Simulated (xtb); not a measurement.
C$_{6}$H$_{14}$N, doublet, from a rough starting geometry; xtb 6.7.1 with GFN2-xTB.

xtb was given this input:
```
$ xtb mol.xyz --gfn 2 --uhf 1 --opt vtight --json

# file mol.xyz
21

C      2.05365484     1.09983727     0.41662875
C      1.20290119    -0.15419278     0.25606270
C      2.02908821    -1.28620592    -0.48880879
N      0.02133641     0.06690252    -0.51292767
C     -1.25712179     0.09046297     0.24473321
C     -1.99834969     1.37721045    -0.23453348
C     -2.02958000    -1.18451566    -0.16452563
H      2.22925969     1.56621050    -0.57417315
H      1.47109959     1.83999092     0.98528761
H      2.97062701     0.85921980     0.94471559
H      1.03901546    -0.56355909     1.27746942
H      1.53498807    -2.16247554    -0.48558942
H      2.99510574    -1.45604313     0.06085218
H      2.23006245    -0.83952185    -1.45548333
H     -1.11855195     0.18872712     1.31142883
H     -2.94780360     1.36289553     0.26106096
H     -2.11630929     1.33945672    -1.31543764
H     -1.41195372     2.18520503     0.02677862
H     -1.56256056    -2.04060434     0.18758933
H     -2.12787114    -1.20088996    -1.17994711
H     -2.97207155    -1.09076159     0.40032431
```

Output, abridged:

```
   ID    Z sym.   atoms
    1    6 C      1-3, 5-7
    2    7 N      4
    3    1 H      8-21

           -------------------------------------------------
          |                Calculation Setup                |
           -------------------------------------------------

           -------------------------------------------------
          |                 G F N 2 - x T B                 |
           -------------------------------------------------

          ...................................................
          :                      SETUP                      :
          :.................................................:
          :  # basis functions                  42          :
          :  # atomic orbitals                  42          :
          :  # shells                           28          :
          :  # electrons                        43          :
          :  max. iterations                   250          :
          :  Hamiltonian                  GFN2-xTB          :
          :  restarted?                      false          :
          :  GBSA solvation                  false          :
          :  PC potential                    false          :
          :  electronic temp.          300.0000000     K    :
          :  accuracy                    1.0000000          :
          :  -> integral cutoff          0.2500000E+02      :
          :  -> integral neglect         0.1000000E-07      :
          :  -> SCF convergence          0.1000000E-05 Eh   :
          :  -> wf. convergence          0.1000000E-03 e    :
          :  Broyden damping             0.4000000          :
          :  net charge                          0          :
          :  unpaired electrons                  1          :
          ...................................................

 iter      E             dE          RMSdq      gap      omega  full diag
   1    -23.1269733 -0.231270E+02  0.271E+00    9.34       0.0  T
   2    -23.1576830 -0.307097E-01  0.150E+00    9.69       1.0  T
   3    -23.1589998 -0.131686E-02  0.578E-01    9.93       1.0  T
   4    -23.1591640 -0.164136E-03  0.948E-02    9.90       1.0  T
   5    -23.1591930 -0.290694E-04  0.480E-02    9.92       1.0  T
   6    -23.1591945 -0.142547E-05  0.129E-02    9.91       1.7  T
   7    -23.1591953 -0.783546E-06  0.312E-03    9.91       7.0  T
   8    -23.1591953 -0.158350E-07  0.511E-04    9.91      42.7  T
   9    -23.1591953 -0.150671E-08  0.171E-04    9.91     127.9  T

   *** convergence criteria satisfied after 9 iterations ***

         :::::::::::::::::::::::::::::::::::::::::::::::::::::
         ::                     SUMMARY                     ::
         :::::::::::::::::::::::::::::::::::::::::::::::::::::
         :: total energy             -22.816124291155 Eh    ::
         :: gradient norm              0.177731887407 Eh/a0 ::
         :: HOMO-LUMO gap              9.914663901105 eV    ::
         ::.................................................::
         :: SCC energy               -23.159120987104 Eh    ::
         :: -> isotropic ES            0.013708743927 Eh    ::
         :: -> anisotropic ES          0.005920873641 Eh    ::
         :: -> anisotropic XC          0.021016824822 Eh    ::
         :: -> dispersion             -0.012657430676 Eh    ::
         :: repulsion energy           0.342996695949 Eh    ::
         :: add. restraining           0.000000000000 Eh    ::
         :: total charge               0.000000000000 e     ::
         :::::::::::::::::::::::::::::::::::::::::::::::::::::

      -----------------------------------------------------------
     |                   =====================                   |
     |                        A N C O P T                        |
     |                   =====================                   |
     |               Approximate Normal Coordinate               |
     |                Rational Function Optimizer                |
      -----------------------------------------------------------
      -----------------------------------------------------------
     |                   =====================                   |
     |                        A N C O P T                        |
     |                   =====================                   |
     |               Approximate Normal Coordinate               |
     |                Rational Function Optimizer                |
      -----------------------------------------------------------

          ...................................................
          :                      SETUP                      :
          :.................................................:
          :   optimization level         verytight          :
          :   max. optcycles                   420          :
          :   ANC micro-cycles                  20          :
          :   degrees of freedom                57          :
          :.................................................:
          :   RF solver                   davidson          :
          :   write xtbopt.log                true          :
          :   linear?                        false          :
          :   energy convergence         0.1000000E-06 Eh   :
          :   grad. convergence          0.2000000E-03 Eh/α :
          :   maxmium RF displ.          1.0000000          :
          :   Hlow (freq-cutoff)         0.1000000E-01      :
          :   Hmax (freq-cutoff)         5.0000000          :
          :   S6 in model hess.         20.0000000          :
          ...................................................

generating ANC from exact Hessian ...
Using Lindh-Hessian (1995)
 Shifting diagonal of input Hessian by    9.0960408804966059E-003
 Lowest  eigenvalues of input Hessian
    0.000000    0.000000    0.000000    0.000000    0.000000    0.000000
    0.010000    0.010955    0.014528    0.015986    0.017637    0.017999
[...]
 * total energy  :   -22.8410508 Eh     change       -0.7678509E-06 Eh
 * total energy  :   -22.8410515 Eh     change       -0.7490528E-06 Eh
 * total energy  :   -22.8410523 Eh     change       -0.7286539E-06 Eh
 * total energy  :   -22.8410530 Eh     change       -0.7090716E-06 Eh
 * total energy  :   -22.8410537 Eh     change       -0.6884368E-06 Eh
 * total energy  :   -22.8410543 Eh     change       -0.6696371E-06 Eh
 * total energy  :   -22.8410550 Eh     change       -0.6506441E-06 Eh
 * total energy  :   -22.8410556 Eh     change       -0.6333344E-06 Eh
 * total energy  :   -22.8410562 Eh     change       -0.6165016E-06 Eh
 * total energy  :   -22.8410568 Eh     change       -0.6007784E-06 Eh
 * total energy  :   -22.8410574 Eh     change       -0.5858948E-06 Eh
 * total energy  :   -22.8410574 Eh     change       -0.5557297E-08 Eh
   *** GEOMETRY OPTIMIZATION CONVERGED AFTER 68 ITERATIONS ***
         :: total energy             -22.841057421055 Eh    ::
[...]
        11        2.0000           -0.4918836             -13.3848
        12        2.0000           -0.4781744             -13.0118
        13        2.0000           -0.4712458             -12.8233
        14        2.0000           -0.4634469             -12.6110
        15        2.0000           -0.4624537             -12.5840
        16        2.0000           -0.4494516             -12.2302
        17        2.0000           -0.4480153             -12.1911
        18        2.0000           -0.4402574             -11.9800
        19        2.0000           -0.4383946             -11.9293
        20        2.0000           -0.4230002             -11.5104
        21        2.0000           -0.3585336              -9.7562
        22        1.0000           -0.3341763              -9.0934 (HOMO)
        23                          0.0704563               1.9172 (LUMO)
        24                          0.0971796               2.6444
        25                          0.0996210               2.7108
        26                          0.1113612               3.0303
        27                          0.1354584               3.6860
        28                          0.1494900               4.0678
        29                          0.1567789               4.2662
        30                          0.1603822               4.3642
        31                          0.1624871               4.4215
        32                          0.1921976               5.2300
        33                          0.1957381               5.3263
       ...                                ...                  ...
        42                          0.3655722               9.9477
      -------------------------------------------------------------
                  HL-Gap            0.4046326 Eh           11.0106 eV
             Fermi-level           -0.2391075 Eh           -6.5064 eV

     #   Z          covCN         q      C6AA      α(0)
     1   6 C        3.758    -0.097    22.411     6.749
     2   6 C        3.792     0.079    19.277     6.253
     3   6 C        3.759    -0.107    22.594     6.777
     4   7 N        1.844    -0.271    27.878     7.825
     5   6 C        3.792     0.079    19.277     6.253
     6   6 C        3.759    -0.107    22.594     6.777
     7   6 C        3.758    -0.097    22.411     6.749
     8   1 H        0.925     0.052     2.290     2.366
     9   1 H        0.925     0.038     2.473     2.459
    10   1 H        0.925     0.042     2.429     2.437
    11   1 H        0.922    -0.001     3.084     2.747
    12   1 H        0.925     0.040     2.446     2.446
    13   1 H        0.925     0.036     2.500     2.473
    14   1 H        0.925     0.054     2.273     2.358
    15   1 H        0.922    -0.001     3.084     2.747
    16   1 H        0.925     0.036     2.501     2.473
    17   1 H        0.925     0.054     2.273     2.358
    18   1 H        0.925     0.040     2.446     2.446
    19   1 H        0.925     0.038     2.473     2.459
    20   1 H        0.925     0.052     2.290     2.366
    21   1 H        0.925     0.042     2.429     2.437

 Mol. C6AA /au·bohr⁶  :       3031.477350
 Mol. C8AA /au·bohr⁸  :      62795.268925
 Mol. α(0) /au        :         81.953372

Wiberg/Mayer (AO) data.
largest (>0.10) Wiberg bond orders for each atom

 ---------------------------------------------------------------------------
     #   Z sym  total        # sym  WBO       # sym  WBO       # sym  WBO
 ---------------------------------------------------------------------------
     1   6 C    3.987 --     9 H    0.988     8 H    0.987    10 H    0.981
                             2 C    0.933
     2   6 C    3.988 --     4 N    1.106     3 C    0.978    11 H    0.946
                             1 C    0.933
     3   6 C    3.994 --    12 H    0.987    14 H    0.985    13 H    0.984
                             2 C    0.978
     4   7 N    2.508 --     5 C    1.106     2 C    1.106
     5   6 C    3.988 --     4 N    1.106     6 C    0.978    15 H    0.946
                             7 C    0.933
     6   6 C    3.994 --    18 H    0.987    17 H    0.985    16 H    0.984
                             5 C    0.978
     7   6 C    3.987 --    19 H    0.988    20 H    0.987    21 H    0.981
                             5 C    0.933
     8   1 H    0.997 --     1 C    0.987
     9   1 H    0.999 --     1 C    0.988
    10   1 H    0.998 --     1 C    0.981
    11   1 H    1.000 --     2 C    0.946
    12   1 H    0.998 --     3 C    0.987
    13   1 H    0.998 --     3 C    0.984
    14   1 H    0.997 --     3 C    0.985
    15   1 H    1.000 --     5 C    0.946
    16   1 H    0.998 --     6 C    0.984
    17   1 H    0.997 --     6 C    0.985
    18   1 H    0.998 --     6 C    0.987
    19   1 H    0.999 --     7 C    0.988
    20   1 H    0.997 --     7 C    0.987
    21   1 H    0.998 --     7 C    0.981
 ---------------------------------------------------------------------------

Topologies differ in total number of bonds
Writing topology from bond orders to xtbtopo.mol

molecular dipole:
                 x           y           z       tot (Debye)
 q only:       -0.005      -0.018       0.114
   full:       -0.023      -0.085       0.529       1.362
molecular quadrupole (traceless):
                xx          xy          yy          xz          yz          zz
 q only:        2.886       0.212      -0.586       0.268       0.294      -2.300
  q+dip:        2.860       0.193      -1.346       0.241       0.037      -1.514
   full:        3.038       0.268      -0.578       0.304       0.324      -2.459

optimized geometry written to: xtbopt.xyz

           -------------------------------------------------
          | TOTAL ENERGY              -22.841057421055 Eh   |
          | GRADIENT NORM               0.000060928907 Eh/α |
          | HOMO-LUMO GAP              11.010614134019 eV   |
           -------------------------------------------------
```
